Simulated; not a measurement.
Reactions of `CO[Si](Cl)(OC)[Se]C`.

Gas-phase electronic energies from the program, PBE0-D4/def2-TZVP geometries. CCSD(T)/CBS is the MP2 limit (def2-TZVPP, def2-QZVPP) plus CCSD(T) − MP2 in def2-TZVPP, frozen cores. This one scheme is used for every species. Functionals use def2-TZVPP. def2 core potentials past Kr. For Ge, In, Se outer-core shells are correlated without core-valence functions, which leaves a few kJ/mol of doubt a bond. Scalar relativity is left out up to krypton. Each species was taken in one conformer, which may not be the lowest.

| reaction | B2PLYP (kJ/mol) |
| --- | --- |
| `CO[Si](Cl)(OC)[Se]C` + `[InH3]` → `C[Se][InH2]` + `CO[SiH](Cl)OC` | -58 |
| `CO[Si](Cl)(OC)[Se]C` + `CC=N` → `C[Se]CC=N` + `CO[SiH](Cl)OC` | 102 |
| `CO[Si](Cl)(OC)[Se]C` + GeH₄ → `C[Se][GeH3]` + `CO[SiH](Cl)OC` | 7 |
| `CO[Si](Cl)(OC)[Se]C` + `C#C` → `C#C[Se]C` + `CO[SiH](Cl)OC` | 86 |
| `CO[Si](Cl)(OC)[Se]C` + `C=NC` → `C/N=C\[Se]C` + `CO[SiH](Cl)OC` | 73 |
| `CO[Si](Cl)(OC)[Se]C` + `BN(C)CC` → `CCN(C)[Si](Cl)(OC)OC` + `B[Se]C` | 50 |

Task: Give the CCSD(T)/CBS values in the same order. (Best estimate.)

Result: the program gave: -52, 106, 16, 102, 83, 49 kJ/mol.

Largest T1 diagnostic: 0.014, for `[InH3]`.

Wall times of runs on species here: PBE0-D4/def2-TZVP vibrational analysis (10 runs), 6 s to 17 min each. They ran on 2 to 4 threads of various AMD EPYC, Arm Neoverse and Intel Xeon processors (where recorded). Some shared hosts; development build.
